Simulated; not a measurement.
Reaction (hydrogenolysis of a C–B bond): `BC(=C)O[SiH2]F` + H₂ → `C=CO[SiH2]F` + BH₃

Isolated molecules relaxed with PBE0-D4/def2-TZVP; ΔE leaves out vibrations. CBS: MP2 limit from def2 TZ/QZ plus the TZ coupled-cluster correction, frozen cores. This one scheme is used for every species. Functionals use def2-TZVPP. B3LYP here is the variant with VWN-RPA as its local correlation; programs differ in this. Each species was taken in one conformer, which may not be the lowest.

Is it downhill or uphill in electronic energy at CCSD(T)/CBS, and by how much? (Best estimate.)

The calculation gave: Uphill: ΔE = +9.2 kJ/mol.

What do these levels give: r2SCAN-D4, PBE0-D4, B3LYP-D4, B2PLYP, HF/def2-QZVPP, MP2/def2-QZVPP? (Best estimate.)

The calculation gave: r2SCAN-D4 17.4, PBE0-D4 13.1, B3LYP-D4 10.9, B2PLYP 4.0, HF/def2-QZVPP -23.1, MP2/def2-QZVPP 11.7 kJ/mol.

Largest T1 diagnostic among the species: 0.012.

In def2-TZVPP, CCSD(T) changes the Hartree–Fock value by +30.0 kJ/mol (the triples alone add +7.1 kJ/mol) and MP2 changes it by +33.5 kJ/mol. The D4 term adds +10.0 kJ/mol with B3LYP and +5.4 kJ/mol with PBE0; it sums over pairs of atoms, weighted by their polarisabilities, and B3LYP, whose exchange is more repulsive, gets the larger term. From PBE to PBE0 (25 % exact exchange), in def2-TZVPP and without D4, ΔE moves by −7.1 kJ/mol.

Wall-clock times of runs on species here (2 to 12 atoms): PBE0-D4/def2-TZVPP single point (4 runs), 0.05 to 2.9 s each; B3LYP-D4/def2-TZVPP single point (4 runs), 0.1 to 4.5 s each; PBE0-D4/def2-TZVP relaxation (4 runs), 0.15 to 33 s each; CCSD(T)/def2-TZVPP single point (4 runs), 0.1 s to 3.8 min each. They ran on 2 to 4 threads of Arm Neoverse V1 or Arm Neoverse V2 (where recorded). Some hosts were shared, and the program was a development build.
